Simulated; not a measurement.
Values are calculated unless marked as measured or tabulated.
The polonium ion Po64+, configuration [Ar] 3d2. Code: a radial shooting solver on a logarithmic mesh with Libxc functionals. Model: Dirac Kohn-Sham, PBE, spin-unpolarised, spherical densities, finite nucleus; open shells fill j = l - 1/2 first; Fermi nuclear charge, rms radius 5.5628 fm.

Spin-orbit splittings of the eigenvalues, e(l+1/2) - e(l-1/2), with zeta = 2 splitting/(2l+1) and mean radii in bohr:

shell	occ.	splitting (eV)	zeta (eV)	<r> j=l-1/2	<r> j=l+1/2
2p	6	2489	1659	0.05254	0.06151
3p	6	639.2	426.1	0.1493	0.1632
3d	2	143.1	57.22	0.1397	0.1439

The calculation behind this took 0.07 s on one thread (processor not recorded).
